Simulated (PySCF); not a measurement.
F4V (SMILES [F][V]([F])([F])[F]), doublet, geometry from GFN2-xTB (such geometries of metal compounds can be far from the true shape) (the multiplicity is a formal guess).

PySCF was given this input:
```python
from pyscf import gto, scf, dft

mol = gto.M(
    atom='''
V    -0.000000    0.000000    0.000000
F     0.754420    0.947743   -1.105966
F     0.398502   -1.087012    1.161950
F    -0.663305   -1.063403   -1.058172
F    -0.489617    1.202672    1.002188
''',
    basis='6-31g',
    charge=0,
    spin=1,
    verbose=4,
)

mf = dft.UKS(mol)
mf.xc = 'pbe'
mf.kernel()
```

Q: Estimate the total energy that PySCF with PBE/6-31G returns for this input.

A: -1342.819459 Ha

Q: What is the computed Mulliken (on the basis functions themselves) charges in atom order (PBE/6-31G)?

A: V1 1.17, F2 -0.29, F3 -0.29, F4 -0.29, F5 -0.29

Q: Predict the nuclear repulsion energy from PBE/6-31G.

A: 364.7354 Eh

Q: Give the dipole moment at the level PBE/6-31G.

A: 0.00 D

Q: Predict the <S^2> from PBE/6-31G.

A: 0.752

Q: What is the computed number of basis functions (PBE/6-31G)?

A: 63

These values belong to the state on which the SCF converged, which isn't shown to be the lowest.
